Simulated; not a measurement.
The niobium ion Nb6+, configuration [Ar] 3d10 4s2 4p5. Method: Dirac Kohn-Sham, B86b exchange with PBE correlation, spin-unpolarised, spherical densities, finite nucleus; open shells fill j = l - 1/2 first; Fermi nuclear charge, rms radius 4.324 fm; computed with a radial shooting solver on a logarithmic mesh with Libxc functionals.

Unscreened Slater integrals over Kohn-Sham orbitals (cm^-1). Large and small components are both included. Empty in this configuration: 4d3/2.

\begin{tabular}{lr}
integral & value \\ \hline
F0(4p3/2,4p3/2) & 163520 \\
F2(4p3/2,4p3/2) & 86950 \\
F0(4p3/2,4p1/2) & 165030 \\
G2(4p3/2,4p1/2) & 87597 \\
F0(4p3/2,4s1/2) & 170350 \\
G1(4p3/2,4s1/2) & 116120 \\
F0(4p3/2,3d5/2) & 210200 \\
F2(4p3/2,3d5/2) & 50478 \\
G1(4p3/2,3d5/2) & 16552 \\
G3(4p3/2,3d5/2) & 15991 \\
F0(4p3/2,4d3/2) & 148670 \\
F2(4p3/2,4d3/2) & 76203 \\
G1(4p3/2,4d3/2) & 96061 \\
G3(4p3/2,4d3/2) & 59696 \\
F0(4p1/2,4p1/2) & 166600 \\
F0(4p1/2,4s1/2) & 172120 \\
G1(4p1/2,4s1/2) & 118070 \\
F0(4p1/2,3d5/2) & 213700 \\
G3(4p1/2,3d5/2) & 16587 \\
F0(4p1/2,4d3/2) & 149750 \\
G1(4p1/2,4d3/2) & 95629 \\
F0(4s1/2,4s1/2) & 178350 \\
F0(4s1/2,3d5/2) & 225950 \\
G2(4s1/2,3d5/2) & 19454 \\
F0(4s1/2,4d3/2) & 153560 \\
G2(4s1/2,4d3/2) & 71278 \\
F0(3d5/2,3d5/2) & 462170 \\
F2(3d5/2,3d5/2) & 227200 \\
F4(3d5/2,3d5/2) & 144240 \\
F0(3d5/2,4d3/2) & 182130 \\
F2(3d5/2,4d3/2) & 37744 \\
G2(3d5/2,4d3/2) & 14428 \\
G4(3d5/2,4d3/2) & 10886 \\
F0(4d3/2,4d3/2) & 137580 \\
F2(4d3/2,4d3/2) & 71406 \\
\end{tabular}

Time and hardware: the run behind this took 0.12 s of wall time on one thread (processor not recorded).
